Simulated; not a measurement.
Task: Calculated with a radial shooting solver on a logarithmic mesh with Libxc functionals: scalar-relativistic Kohn-Sham, LDA (Slater exchange, Perdew-Wang correlation), spin-polarised, spherical densities, finite nucleus; open shells are filled with parallel spins first (spin-orbit coupling, left out, can overturn this in heavy ions); Fermi nuclear charge, rms radius of each element as measured or else 0.836 A^(1/3) + 0.57 fm. Response by self-consistent Sternheimer equations with the Hartree and adiabatic LDA kernel, the relativistic mass of each level held fixed and spin-orbit coupling left out. For heavy and open-shell atoms this level of theory can miss by tens of per cent. Rank Hg+, Os2+, Rf, K+, Se, Os, Cu, Ti+, Re, Hg3+ (NIST ground configurations) by static dipole polarisability, largest first.

Result: Rf 101.2, Re 58.93, Os 51.37, Ti+ 42.67, Cu 39.11, Se 27.59, Hg+ 18.25, Os2+ 11.53, K+ 5.743, Hg3+ 5.742 bohr^3.

Cost: 10 timed runs behind this took 0.62 to 3.6 s of wall time each (median 1.8 s), on one thread (processor not recorded).
